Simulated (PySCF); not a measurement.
The PySCF input:
```python
from pyscf import gto, scf

mol = gto.Mole()
mol.atom = '''
    N    -0.00000000   -0.00000000   -1.03321469
    P     0.00000000    0.00000000    0.93678131
'''
mol.basis = 'pcseg-1'
mol.charge = -1
mol.spin = 1
mol.verbose = 4
mol.build()

mf = scf.UHF(mol)
mf.kernel()
```

### Question
What does this run give for the <S^2>, HOMO energy, nuclear repulsion energy, total energy, Mulliken (on the basis functions themselves) charges in atom order?

### Answer

- <S^2> = 0.781
- HOMO energy = -1.83 eV
- nuclear repulsion energy = 28.2049 Eh
- total energy = -394.979121 Ha
- Mulliken (on the basis functions themselves) charges in atom order = N1 -0.57, P2 -0.43

These values belong to the state on which the SCF converged, which isn't the lowest UHF solution: at cycle 17 the energy was already lower, at -394.979125 Ha.
